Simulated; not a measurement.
Sum of <r^2> over all electrons (bohr^2) across the periodic table, ions of charge +2 in their NIST ground configurations, period by period with the f blocks last; some elements are not shown. Calculated with a radial shooting solver on a logarithmic mesh with Libxc functionals: scalar-relativistic Kohn-Sham, PBE, spin-unpolarised, spherical densities, finite nucleus; Fermi nuclear charge, rms radius of each element as measured or else 0.836 A^(1/3) + 0.57 fm.

Be 0.474  B 3.45  C 4.57  N 4.99  O 5.13  F 5.13  Ne 5.05
Mg 4.80  Al 9.29  Si 11.7  P 13.9  S 15.0  Cl 15.5  Ar 15.6
K 15.5  Ca 15.3  Sc 16.3  Ti 16.8  V 16.9  Cr 16.8  Mn 16.6  Fe 16.4  Co 16.2  Ni 15.9  Cu 15.6  Zn 15.3  Ga 17.8  Ge 19.6  As 22.3  Se 24.0  Br 25.1  Kr 25.7
Rb 26.1  Sr 26.2  Zr 30.4  Nb 31.1  Mo 31.3  Tc 31.3  Ru 31.1  Rh 30.8  Pd 30.4  Ag 30.0  Cd 29.5  In 32.3  Sn 34.4  Sb 37.9  Te 40.2  I 41.8  Xe 42.9
Cs 43.6  Ba 44.0  Lu 42.7  Hf 40.3  Ta 41.4  W 42.1  Re 42.4  Os 42.6  Ir 42.6  Pt 42.4  Au 42.2  Hg 42.0  Tl 44.1  Pb 45.8  Bi 49.6  Po 52.4  At 54.5  Rn 56.0
Fr 57.0  Ra 57.8  Lr 56.9  Rf 61.2  Db 60.1  Sg 60.9  Bh 61.4  Hs 61.7
La 47.5  Ce 43.4  Pr 42.7  Nd 42.1  Pm 41.4  Sm 40.8  Eu 40.1  Gd 42.6  Tb 38.9  Dy 38.3  Ho 37.7  Er 37.2  Tm 36.6  Yb 36.1
Ac 67.9  Th 62.9  Pa 62.5  U 58.4  Np 57.7  Pu 57.0  Am 56.3  Cm 55.5  Bk 54.8  Cf 54.0  Es 53.3  Fm 52.6  Md 51.9  No 51.2

Run times: 103 timed runs behind this took 0.03 to 3.3 s of wall time each (median 0.13 s), on one thread (processor not recorded).
